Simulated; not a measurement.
Reaction (ligand exchange at the Si–N bond): `N[SiH](O)N[SiH3]` + `BNC=C` → `BN([SiH3])C=C` + `N[SiH](N)O`

Gas-phase electronic energies from the program, PBE0-D4/def2-TZVP geometries. CBS: MP2 limit from def2 TZ/QZ plus the TZ coupled-cluster correction, frozen cores. Functionals use def2-TZVPP. B3LYP here is the variant with VWN-RPA as its local correlation; programs differ in this. HSE06 is defined as in plane-wave codes. Each species was taken in one conformer, which may not be the lowest.

```json
{"level": "LDA (SPW92)", "ΔE (kJ/mol)": "22.2", "difference from CCSD(T)/CBS": "2.0"}
{"level": "PBE-D4", "ΔE (kJ/mol)": "24.8", "difference from CCSD(T)/CBS": "4.6"}
{"level": "revPBE-D4", "ΔE (kJ/mol)": "22.7", "difference from CCSD(T)/CBS": "2.5"}
{"level": "BLYP-D4", "ΔE (kJ/mol)": "25.1", "difference from CCSD(T)/CBS": "4.9"}
{"level": "r2SCAN-D4", "ΔE (kJ/mol)": "26.5", "difference from CCSD(T)/CBS": "6.3"}
{"level": "B97M-V", "ΔE (kJ/mol)": "27.4", "difference from CCSD(T)/CBS": "7.2"}
{"level": "B3LYP-D4", "ΔE (kJ/mol)": "25.9", "difference from CCSD(T)/CBS": "5.7"}
{"level": "r2SCANh-D4", "ΔE (kJ/mol)": "26.3", "difference from CCSD(T)/CBS": "6.1"}
{"level": "r2SCAN0-D4", "ΔE (kJ/mol)": "26.0", "difference from CCSD(T)/CBS": "5.8"}
{"level": "HSE06-D4", "ΔE (kJ/mol)": "25.3", "difference from CCSD(T)/CBS": "5.1"}
{"level": "BHLYP-D4", "ΔE (kJ/mol)": "26.7", "difference from CCSD(T)/CBS": "6.5"}
{"level": "CAM-B3LYP-D4", "ΔE (kJ/mol)": "26.4", "difference from CCSD(T)/CBS": "6.2"}
{"level": "ωB97X-V", "ΔE (kJ/mol)": "24.2", "difference from CCSD(T)/CBS": "4.0"}
{"level": "ωB97M-V", "ΔE (kJ/mol)": "23.6", "difference from CCSD(T)/CBS": "3.4"}
{"level": "B2PLYP", "ΔE (kJ/mol)": "25.4", "difference from CCSD(T)/CBS": "5.2"}
{"level": "PBE-QIDH", "ΔE (kJ/mol)": "23.2", "difference from CCSD(T)/CBS": "3.0"}
{"level": "PBE", "ΔE (kJ/mol)": "26.8", "difference from CCSD(T)/CBS": "6.6"}
{"level": "revPBE", "ΔE (kJ/mol)": "29.5", "difference from CCSD(T)/CBS": "9.3"}
{"level": "BLYP", "ΔE (kJ/mol)": "29.9", "difference from CCSD(T)/CBS": "9.7"}
{"level": "r2SCAN", "ΔE (kJ/mol)": "26.9", "difference from CCSD(T)/CBS": "6.7"}
{"level": "PBE0", "ΔE (kJ/mol)": "26.7", "difference from CCSD(T)/CBS": "6.5"}
{"level": "B3LYP", "ΔE (kJ/mol)": "29.2", "difference from CCSD(T)/CBS": "9.0"}
{"level": "r2SCANh", "ΔE (kJ/mol)": "26.7", "difference from CCSD(T)/CBS": "6.5"}
{"level": "HSE06", "ΔE (kJ/mol)": "26.7", "difference from CCSD(T)/CBS": "6.5"}
{"level": "BHLYP", "ΔE (kJ/mol)": "28.9", "difference from CCSD(T)/CBS": "8.7"}
{"level": "CAM-B3LYP", "ΔE (kJ/mol)": "27.9", "difference from CCSD(T)/CBS": "7.7"}
{"level": "LC-ωPBE", "ΔE (kJ/mol)": "25.9", "difference from CCSD(T)/CBS": "5.7"}
{"level": "RPA@PBE/def2-TZVPP", "ΔE (kJ/mol)": "21.0", "difference from CCSD(T)/CBS": "0.8"}
{"level": "HF/def2-SVP", "ΔE (kJ/mol)": "37.9", "difference from CCSD(T)/CBS": "17.7"}
{"level": "MP2/def2-SVP", "ΔE (kJ/mol)": "30.0", "difference from CCSD(T)/CBS": "9.8"}
{"level": "CCSD/def2-SVP", "ΔE (kJ/mol)": "32.2", "difference from CCSD(T)/CBS": "12.0"}
{"level": "CCSD(T)/def2-SVP", "ΔE (kJ/mol)": "31.3", "difference from CCSD(T)/CBS": "11.1"}
{"level": "HF/def2-TZVPP", "ΔE (kJ/mol)": "31.8", "difference from CCSD(T)/CBS": "11.6"}
{"level": "SCS-MP2/def2-TZVPP", "ΔE (kJ/mol)": "21.3", "difference from CCSD(T)/CBS": "1.1"}
{"level": "CCSD/def2-TZVPP", "ΔE (kJ/mol)": "22.5", "difference from CCSD(T)/CBS": "2.3"}
{"level": "CCSD(T)/def2-TZVPP", "ΔE (kJ/mol)": "21.0", "difference from CCSD(T)/CBS": "0.8"}
{"level": "MP2/def2-QZVPP", "ΔE (kJ/mol)": "18.6", "difference from CCSD(T)/CBS": "-1.6"}
{"level": "SCS-MP2/def2-QZVPP", "ΔE (kJ/mol)": "20.9", "difference from CCSD(T)/CBS": "0.7"}
{"level": "HF/CBS(def2)", "ΔE (kJ/mol)": "31.5", "difference from CCSD(T)/CBS": "11.3"}
{"level": "CCSD/CBS(def2)", "ΔE (kJ/mol)": "21.7", "difference from CCSD(T)/CBS": "1.5"}
{"level": "CCSD(T)/CBS", "ΔE (kJ/mol)": "20.2", "difference from CCSD(T)/CBS": "0"}
```

Largest T1 diagnostic among the species: 0.013.

The D4 term adds −3.4 kJ/mol with B3LYP and −1.6 kJ/mol with PBE0; it sums over pairs of atoms, weighted by their polarisabilities, and B3LYP, whose exchange is more repulsive, gets the larger term. Leaving LDA and LC-ωPBE aside and taking each functional with its dispersion term where it has one, the values spread over 4.7 kJ/mol, from revPBE-D4 to B97M-V. LDA lies −4.6 kJ/mol from PBE without D4. At CCSD(T), def2-SVP lies +11.1 kJ/mol from the extrapolated value and def2-TZVPP +0.8 kJ/mol.

CCSD(T)/CBS has its own doubt, a few kJ/mol and more with outer-core shells, so smaller differences from it don't rank the levels.

Wall-clock times of runs on species here (10 to 13 atoms): BLYP-D4/def2-TZVPP single point (4 runs), 1.1 to 2.8 s each on 2 to 4 threads, plus one NVIDIA H100 GPU for one of the runs; PBE0-D4/def2-TZVPP single point (4 runs), 1.3 to 3.6 s each on 2 to 4 threads, plus one NVIDIA H100 GPU for one of the runs; r2SCAN-D4/def2-TZVPP single point (4 runs), 2.1 to 6.5 s each on 2 to 4 threads, plus one NVIDIA H100 GPU for one of the runs; CCSD(T)/def2-SVP single point (4 runs), 1.5 to 8 s each on 2 to 4 threads; wB97M-V/def2-TZVPP single point (4 runs), 3.9 to 15 s each on 2 to 4 threads, plus one NVIDIA H100 GPU for one of the runs; PBE0-D4/def2-TZVP vibrational analysis (4 runs), 56 s to 2.7 min each on 2 to 4 threads, plus one NVIDIA H100 GPU for one of the runs. They ran on various AMD EPYC processors (where recorded). Some hosts and some GPUs were shared, so the times are rough. The program was a development build.
